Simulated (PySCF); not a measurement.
Isomers C4H12O2Si2:

A. `[SiH3]C[SiH]1OCCCO1`
B. SMILES [SiH3]O[C@H]1COCC[SiH2]1
C. `InChI=1S/C4H12O2Si2/c1-2-4(5)3-6-8-7/h2-3,8H2,1,7H3`

Spectrum 1. $^{1}$H NMR (400 MHz, computed): δ 4.90 (s, 3H), 4.47 (m, 1H), 4.47 (m, 1H), 4.46 (m, 1H), 4.06 (m, 1H), 3.47 (m, 1H), 3.39 (m, 1H), 3.37 (m, 1H), 1.06 (m, 1H), 0.67 (m, 1H). $^{13}$C{$^{1}$H} NMR (computed): δ 78.0 (CH2), 71.4 (CH2), 63.0 (CH), 12.6 (CH2).

Spectrum 2. $^{1}$H NMR (400 MHz, computed): δ 5.53 (q, 2H), 4.62 (s, 2H), 3.27 (t, 3H), 2.29 (q, 2H), 1.19 (t, 3H). $^{13}$C{$^{1}$H} NMR (computed): δ 221.9 (C), 71.6 (CH2), 34.5 (CH2), 8.5 (CH3).

Spectrum 3. $^{1}$H NMR (400 MHz, computed): δ 5.35 (m, 1H), 4.56 (m, 2H), 4.37 (m, 2H), 4.01 (t, 3H), 2.19 (m, 1H), 1.37 (m, 1H), -0.32 (m, 2H). $^{13}$C{$^{1}$H} NMR (computed): δ 68.2 (CH2), 35.8 (CH2), -2.6 (CH2).

Rapidly exchanging positions averaged, a single conformation, no relativistic terms, no solvent. GFN2-xTB geometry; PBE0/pcSseg-1 with gauge-including orbitals; PySCF 2.14.0 with density-fitted response routines.

Scale: $^{1}$H (σ = 31.72 ppm), $^{13}$C (σ = 186.93 ppm) against TMS (reference shieldings calculated alike). Where no couplings were computed, multiplicities follow the n + 1 count of equivalent neighbours, and m marks all less simple cases (inequivalent or close neighbours, rings, F or P nearby). Shifts are as computed. Against solution values, carbons near 30 ppm lie about +3 ppm off and those near 130 ppm about +5 ppm. Of 1211 compounds with measured shifts, 218 miss one by over three times the rms of a fit or turn the order of signals round; such compounds aren't used in these exercises.

Q: Match each spectrum to its structure.

A: 1–B, 2–C, 3–A.

- Spectrum 1 (B): 4 $^{13}$C signals; δC 78.0 is an sp3 CH2 bonded to O; δC 71.4 is an sp3 CH2 bonded to O.
- Spectrum 2 (C): 4 $^{13}$C signals; δC 221.9 is a ketone carbonyl carbon; δC 71.6 is an sp3 CH2 bonded to O, α to a carbonyl.
- Spectrum 3 (A): 3 $^{13}$C signals; δC 68.2 is an sp3 CH2 bonded to O; δC 35.8 is an sp3 CH2 in a ring.

Run times: 3 timed runs behind this (PBE0/pcSseg-1 NMR shielding; inputs of 20 atoms) took 49 s to 2 min of wall time each, on one thread of Arm Neoverse V1 or Intel Xeon at 2.5 GHz. The hosts were shared with other jobs.
